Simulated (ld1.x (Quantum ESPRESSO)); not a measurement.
The numbers below are computed, except where a source is named.
Pseudopotentials across the periodic table

Generated with ld1.x 7.5 (TM, RRKJ, ultrasoft, PAW), atompaw 4.2 or ONCVPSP 4.0.1. The cutoff is in Ry: for ld1.x and atompaw files where the sum of valence levels is converged to 10 mRy in a Bessel basis, for ONCV files where the hardest occupied wave has 1 mHa per electron of residual kinetic energy. The error is the largest all-electron minus pseudo excitation energy over each file’s own test configurations (ionisations up to +4, promotions, holes and added fractions of an electron), all of which were solved. The labels leave out finer settings (local radius, basis sizes, second energies), which also bear on the numbers. Spin-polarised tests are not counted. The rows are a selection from randomly drawn settings: files with unsolved tests, undetermined cutoffs or missed reference levels are left out.

A true bound ghost makes a file unfit for plane-wave use even where its test errors are small: the radial tests pick states by their node count and pass the ghost by.

| element | potential | cutoff (Ry) | largest error (meV) | bound ghosts |
| --- | --- | --- | --- | --- |
| Be | PAW, LDA (PZ), scalar-relativistic, rc 0.75/3.55 (sp), local smoothed, core correction no, reference 1s2 2s1 2p0 | 120 | +265 | none |
| P | TM semilocal, PBE, scalar-relativistic, rc 1.50/1.50/1.38 (spd), local d, core correction no, reference 3s1 3p4 | 18 | +26 | none |
| Sc | PAW, LDA (PZ), scalar-relativistic, rc 1.75/1.90/3.10 (spd), local smoothed, core correction yes, reference 3s2 3p6 3d1 4s2 4p0 | 25 | -6.7 | none |
| Ni | TM, PBE, scalar-relativistic, rc 2.35/2.60/1.30 (spd), local s, core correction no, reference 3d8.5 4s1.5 4p0 | 140 | -609 | none |
| Ac | TM, PBE, scalar-relativistic, rc 2.80/4.10/4.15/3.40 (spdf), local smoothed, core correction yes, reference 6d2 7s1 7p0 | 8 | -137 | none |
| U | TM, PBE, scalar-relativistic, rc 2.15/2.30/3.65/1.40 (spdf), local smoothed, core correction yes, reference 5f3 6s2 6p6 6d1 7s0 7p0 | 110 | +2561 | none |

Q: Fill in the row for S: TM, LDA (PZ), non-relativistic, rc 1.50/1.75 (sp), local smoothed, core correction yes, reference 3s2 3p4.

A: cutoff 35 Ry, largest error +376 meV, bound ghosts: none.

Q: Fill in the row for Br: TM, PBE, scalar-relativistic, rc 1.35/1.65/1.45 (spd), local s, core correction yes, reference 4s2 4p4.

A: cutoff 45 Ry, largest error -73 meV, bound ghosts: d.

Time and hardware: 8 timed runs behind this took 0.89 to 3.7 s of wall time each (median 1.9 s), on one thread (processor not recorded).
